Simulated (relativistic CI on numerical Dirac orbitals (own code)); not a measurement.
## Hs XCII: q coefficients and field-shift factors

Method of calculation: Dirac-Coulomb-Breit CI, KLI orbitals optimised for each configuration, derivatives by finite differences, unscaled Slater integrals, QED left out (own radial code, finite nucleus).

Configuration list (outside the closed core [Ne]): 3s²3p⁵, 3s²3p⁴3d, 3s3p⁶, 3s²3p³3d², 3s3p⁵3d, 3p⁵3d², 3s3p⁴3d², 3p⁶3d. Levels of other configurations are missing.

With x = (α/α₀)² − 1 an excitation energy changes as ω = ω₀ + qx; K = 2q/ω₀ is the relative enhancement. Terms are leading LS components, so labels can repeat. The field-shift factor is F = δν/δ⟨r²⟩ for the transition from the lowest level.

Lowest level 3s²3p⁵ ²P°3/2.

| Level | ω₀ (cm⁻¹) | q (cm⁻¹) | F (GHz/fm²) |
| --- | --- | --- | --- |
| 3s²3p⁴3d ²D3/2 | 3188331 | 386400 | 523 |
| 3s²3p⁴3d ⁴D5/2 | 3278770 | 378300 | 536 |
| 3s²3p⁴3d ²F7/2 | 3287899 | 348600 | 543 |
| 3s²3p⁴3d ⁴P1/2 | 3291838 | 393100 | 488 |
| 3s²3p⁴3d ²D3/2 | 3583541 | 400200 | 569 |
| 3s²3p³3d² ⁴F°3/2 | 6549014 | 798500 | 1150 |
| 3s²3p³3d² ²G°7/2 | 6634734 | 765500 | 1160 |
| 3s²3p³3d² ²F°5/2 | 6635085 | 789400 | 1140 |
| 3s²3p³3d² ⁴D°1/2 | 6647602 | 804800 | 1100 |
| 3s²3p⁴3d ²F7/2 | 6827343 | 4.185e+06 | 1290 |
| 3s²3p⁴3d ⁴F9/2 | 6844817 | 4.17e+06 | 1330 |
| 3s²3p⁴3d ²P1/2 | 6985197 | 4.23e+06 | 1140 |
| 3s²3p³3d² ²P°3/2 | 6998432 | 843000 | 1170 |
| 3s²3p⁴3d ²D5/2 | 7245905 | 4.227e+06 | 1320 |
| 3s²3p⁴3d ²P3/2 | 7343130 | 4.238e+06 | 1320 |
| 3s²3p⁴3d ²D5/2 | 7401031 | 4.24e+06 | 1270 |
| 3s²3p³3d² ⁴G°9/2 | 10130270 | 4.568e+06 | 1920 |
| 3s²3p³3d² ⁴F°7/2 | 10205536 | 4.589e+06 | 1890 |
| 3s²3p³3d² ²H°11/2 | 10357575 | 4.551e+06 | 1930 |
| 3s²3p³3d² ²F°5/2 | 10370106 | 4.617e+06 | 1860 |
| 3s²3p³3d² ⁴D°3/2 | 10371508 | 4.633e+06 | 1820 |
| 3s²3p³3d² ⁴P°1/2 | 10380398 | 4.634e+06 | 1840 |
| 3s²3p³3d² ⁴D°5/2 | 10383895 | 4.633e+06 | 1900 |

At this charge energies of transitions that change n are usually good to better than 1 %, and those within a shell (Δn = 0) to a few per cent.

(1) Which transition from the lowest level has the largest |K|?

## Answers

(1) 3s²3p⁴3d ²F7/2 at 6827343 cm⁻¹, K = 1.23.
